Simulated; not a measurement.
Reactions of CH5FO2Si (`O[SiH2]OCF`).

Isolated molecules relaxed with PBE0-D4/def2-TZVP; ΔE leaves out vibrations. CCSD(T)/CBS is the MP2 limit (def2-TZVPP, def2-QZVPP) plus CCSD(T) − MP2 in def2-TZVPP, frozen cores. This one scheme is used for every species. DFT in def2-TZVPP. No spin–orbit coupling; open shells (•) take unrestricted orbitals. For Br outer-core shells are correlated without core-valence functions, which leaves a few kJ/mol of doubt a bond. Scalar relativity is left out up to krypton. One conformer a species, not always the lowest.

| reaction | PBE-D4 (kJ/mol) | B2PLYP (kJ/mol) | CCSD(T)/CBS(def2) (kJ/mol) |
| --- | --- | --- | --- |
| `O[SiH2]OCF` → `CO[SiH](O)F` | -198 | -213 | -217 |
| `O[SiH2]OCF` + `BCl` → `FCO[SiH2]BCl` + H₂O | 110 | 137 | 127 |
| `O[SiH2]OCF` + `[CH3][AlH][SH]` → `[CH3][AlH][S]CF` + `O[SiH2]O` | -6 | 0 | -4 |
| `O[SiH2]OCF` → `[CH2]F`• + `[O][SiH2]O`• | 430 | 436 | 459 |
| `O[SiH2]OCF` + HBr → `FCO[SiH2]Br` + H₂O | -2 | 10 | 1 |
| `O[SiH2]OCF` + `C=C[SiH](O)O` → `C=C[SiH](O)O[SiH2]O` + `OCF` | -24 | -22 | -26 |

Largest T1 diagnostic: 0.019, for `[O][SiH2]O`•.

Wall times of runs on species here: CCSD(T)/def2-TZVPP single point (15 runs), 0.3 s to 3.5 min each. They ran on 2 to 4 threads of various AMD EPYC, Arm Neoverse and Intel Xeon processors (where recorded), plus one NVIDIA H100 GPU for one of the runs. Some shared hosts and GPUs; development build.
